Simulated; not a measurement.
Ideal-gas functions of CH₄BF₂Ga, SMILES `FB[CH2][GaH][F]` at 500 K and 1 bar, from a frequency run at PBE0-D4/def2-TZVP.

Molar mass 134.57 g/mol, point group C1 (symmetry number 1), electronic degeneracy 1, moments of inertia 75.04, 315.719, 352.854 u Å². Harmonic wavenumbers (cm⁻¹, unscaled): 22, 70, 155, 195, 387, 454, 546, 598, 676, 759, 850, 945, 989, 1061, 1122, 1343, 1419, 2025, 2593, 3065, 3145.

Use S(trans) = R[1.5 ln M + 2.5 ln T − 1.1517]; rotational temperatures θ = 24.2544 K / I; S(rot) = R[ln(√π/σ · √(T³/θAθBθC)) + 1.5]; for each mode x = 1.438777 ν̃/T, S = R[x/(eˣ − 1) − ln(1 − e⁻ˣ)] and H = RT x/(eˣ − 1); 1 cm⁻¹ = 0.0119627 kJ/mol; R = 8.31446 J/(mol·K).

Problem. By hand: the entropy, in J/(mol·K).

Solution. Translation 180.7. Rotation: θ = 0.3232, 0.0768, 0.0687 K, giving 121.2. Vibration, mode by mode: 31.26, 21.65, 15.10, 13.23, 7.84, 6.66, 5.36, 4.76, 3.98, 3.30, 2.68, 2.16, 1.96, 1.66, 1.44, 0.86, 0.72, 0.17, 0.04, 0.01, 0.01, in all 124.9. Electronic 0.0. Sum 426.8 J/(mol·K).

Problem. By hand: H − E and G − E in kJ/mol, counted from the electronic energy.

Solution. Zero-point energy ½ × 22419 × 0.0119627 = 134.1; thermal vibration 28.6; translation, rotation and pV give 4 RT = 16.6. H − E = 179.3 kJ/mol, and G − E = 179.3 − 500 × 426.8/1000 = -34.1 kJ/mol.

Vibration gives 29 % of the entropy, 52.9 J/(mol·K) of it from the modes under 150 cm⁻¹: soft modes count most, and the harmonic formula is weakest for them. The sum counts one conformer and one mirror image; others add a mixing term.

Wall-clock times of runs on this molecule (9 atoms): PBE0-D4/def2-TZVP relaxation, 65 s; PBE0-D4/def2-TZVP vibrational analysis, 84 s. They ran on 4 threads of Intel Xeon Platinum 8581C. The hosts were shared with other jobs. The program was a development build.
